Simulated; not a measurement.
Values are calculated unless marked as measured or tabulated.
All-electron atom: Fr2+ in [Hg] 6p5 (the NIST ground configuration).

Level of theory: scalar-relativistic Kohn-Sham, SCAN, spin-unpolarised, spherical densities, finite nucleus; meta-GGA in the generalised Kohn-Sham scheme; Fermi nuclear charge, rms radius 5.6951 fm (a radial shooting solver on a logarithmic mesh with Libxc functionals).

Energy parts (Ry):
| part | energy |
|---|---|
| total | -48502.3329 |
| kinetic | 55796.3375 |
| electron-nucleus | -121689.7886 |
| Hartree | 18248.9730 |
| exchange-correlation | -857.8549 |

Orbitals (lengths in bohr, moments of r in powers of bohr; <r^-3> diverges for s and p1/2; r(90%) holds 90 % of the orbital's charge):
orbital  occ.  eigenvalue (Ry)  r(90%)  <r^-3>   <1/r>       <r^4>
1s          2        -7455.715  0.0273       -   111.3   2.626e-07
2s          2        -1367.419  0.0969       -   26.23  0.00003688
2p          6        -1156.198  0.0934   37610   22.51  0.00003196
3s          2        -339.3010   0.235       -   9.710    0.001307
3p          6        -279.4830   0.244    8934   8.644    0.001506
3d         10        -222.8503   0.230    1038   8.060    0.001162
4s          2        -83.55605   0.500       -   4.206     0.02735
4p          6        -63.89443   0.542    2272   3.751     0.03721
4d         10        -42.47432   0.580   237.9   3.382     0.04833
4f         14        -19.31312   0.622   51.06   3.018     0.06435
5s          2        -17.73806    1.06       -   1.833      0.5626
5p          6        -11.94529    1.21   481.0   1.586      0.9416
5d         10         -5.49154    1.52   38.47   1.275       2.323
6s          2         -3.27060    2.50       -  0.7423       16.98
6p          5         -2.00053    3.08   67.52  0.5951       39.04

The highest occupied level is 6p at -27.219 eV. The electron density at the nucleus is 4.457e+06 e/bohr^3 (large components only). For comparison, the ionisation energy in NIST's Atomic Spectra Database is 34 eV (semi-empirical). In exact Kohn-Sham theory the highest level is minus the ionisation energy, but local and semilocal functionals leave it too shallow, through self-interaction and a potential that decays too fast; potentials with the right tail come closer.

Beside tabulated values, note that spin-unpolarised runs miss the spin-polarisation part of the exchange energy of open shells, and scalar-relativistic runs lack spin-orbit coupling.

Empty levels of this run are not shown, since the potential may be unsettled where no density lies.

Run time: the calculation behind this took 0.19 s of wall time on one thread (processor not recorded).
